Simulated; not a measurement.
Seven cases of atomisation energy with Al to Br (electronic energies, kcal/mol); geometries: B3LYP-D3(BJ)/def2-TZVP. The cases were drawn at random from those of this class that have a high level and all functionals, leaving out states under which another spin lies or may lie. Left out are anions, K, Ca, elements past Kr, ionisation of Li, Na and Mg, pi-pi* triplets of linear molecules and other triplets made from a closed-shell parent. Runs that doubt their state, and full CI more than 15 mEh from coupled cluster, are set aside; a case stays where another high level and all functionals remain. AFQMC serves as high level only in triple zeta or larger, with a steady walk, a bar under 0.8 kcal/mol and agreement with other high levels or trials where they ran; where none ran, an unstable determinant or (outside 3d species) a high T1 diagnostic also bars it, so strongly correlated cases are thinned. No case was kept or dropped by the size of a functional's miss. High levels with a bar over 0.5 kcal/mol are left out too, and the seventh case lies inside the range of the six. Affinities count positive where energy is released, gaps as the second state minus the first. B3LYP is by the program in def2-TZVPD. High levels: P = CCSD(T)/CBS(cc-pV(Q+d)Z,cc-pV(5+d)Z) + [CCSDT(Q) - CCSD(T)]/cc-pV(D+d)Z + core + X2C; Q = CCSD(T)/CBS(cc-pV(Q+d)Z,cc-pV(5+d)Z) + [CCSDT(Q) - CCSD(T)]/cc-pV(Q+d)Z + [CCSDTQ - CCSDT(Q)]/cc-pV(D+d)Z + core + X2C; R = CCSD(T)/CBS(cc-pV(T+d)Z,cc-pV(Q+d)Z) + [CCSDT(Q) - CCSD(T)]/cc-pV(D+d)Z + core + X2C; S = CCSD(T)/CBS(cc-pVQZ,cc-pV5Z) + [CCSDT(Q) - CCSD(T)]/cc-pV5Z + [CCSDTQ - CCSDT(Q)]/cc-pVTZ; T = CCSD(T)/CBS(cc-pVQZ,cc-pV5Z) + [CCSDT(Q) - CCSD(T)]/cc-pVDZ. UHF or UKS for unpaired electrons; spin-orbit terms are left out. Correlated methods leave the cores frozen (noble-gas shells, and filled d and f shells in the p block). Rows without X2C or -DK are non-relativistic. CBS(X,Y): correlation extrapolated as X^-3, Hartree-Fock from the larger set (Q,5: extrapolated as (X+1)exp(-9√X)). A bracket is a step between two methods taken in the basis named. The functionals are non-relativistic, so their misses hold any scalar relativity. '+ core + X2C': CCSD(T) terms for core correlation (cc-pwCVTZ, 1s frozen past Ne) and scalar relativity (cc-pVTZ-DK). Where a partner has so few electrons that a lower coupled-cluster level is exact, that level stands in. Spin-orbit terms, left out, reach several kcal/mol for Br and I, and more for heavier atoms.

```json
[
 {"case": "SF4 (SMILES FS(F)(F)F)", "B3LYP": "321.8", "level": "P", "high level": "334.0"},
 {"case": "C2H8Si (dimethylsilane, SMILES C[SiH2]C)", "B3LYP": "926.2", "level": "P", "high level": "933.6"},
 {"case": "HSe (SMILES [SeH], doublet)", "B3LYP": "79.1", "level": "S", "high level": "78.0"},
 {"case": "SF (SMILES F[S], doublet)", "B3LYP": "85.2", "level": "Q", "high level": "84.9"},
 {"case": "C3H5Cl (SMILES Cl/C=C/C)", "B3LYP": "833.9", "level": "R", "high level": "842.2"},
 {"case": "CHCl2F (SMILES ClC(Cl)F)", "B3LYP": "370.0", "level": "P", "high level": "380.6"},
 {"case": "C2H2BrF (SMILES F/C=C\\Br)", "B3LYP": "532.2", "level": "T", "high level": "withheld"}
]
```

Problem. Fit a straight line from B3LYP to the high level over the first six rows by least squares, predict the seventh, and compare with the calculation.

Solution. Means: B3LYP 436.03, high level 442.22. Sxx = 666456, Sxy = 671790, slope 1.0080, intercept +2.70 kcal/mol; residual standard deviation 5.3 kcal/mol. Seventh row: 1.0080·(532.2) +2.70 = 539.2 kcal/mol. The calculation gave 536.7 kcal/mol: the line differs from it by +2.5, B3LYP itself by -4.5.
